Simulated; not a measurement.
In(F)(OH)2(SH2) (FH4InO2S), SMILES S.[OH][In]([OH])[F] (of its parts, which are bonded in the computed structure), neutral, multiplicity 1.

Geometry optimised at B3LYP-D3(BJ)/def2-SVP. The def2 effective core potentials stand for the cores of In; spin–orbit coupling is left out. The values are those of a single conformer.

Two levels are set side by side: PBE/def2-SVPD and CAM-B3LYP/def2-SVPD. Energy differences of separate SCF runs at the same geometry; the states with an electron removed or added have multiplicity 2 and 2. Differences are taken from unrounded values.

```csv
quantity,CAM-B3LYP
vertical ionisation energy (eV),10.88
vertical electron affinity (eV),0.45
vertical singlet–triplet gap (eV),5.15
```

Question: What does PBE give, and how far is it from CAM-B3LYP? (An estimate is asked for; the answer gives what the named calculation found.)

Answer: 
```json
[
 {"quantity": "vertical ionisation energy (eV)", "PBE": "9.91", "PBE minus CAM-B3LYP": "-0.96"},
 {"quantity": "vertical electron affinity (eV)", "PBE": "0.60", "PBE minus CAM-B3LYP": "0.16"},
 {"quantity": "vertical singlet–triplet gap (eV)", "PBE": "4.22", "PBE minus CAM-B3LYP": "-0.93"}
]
```
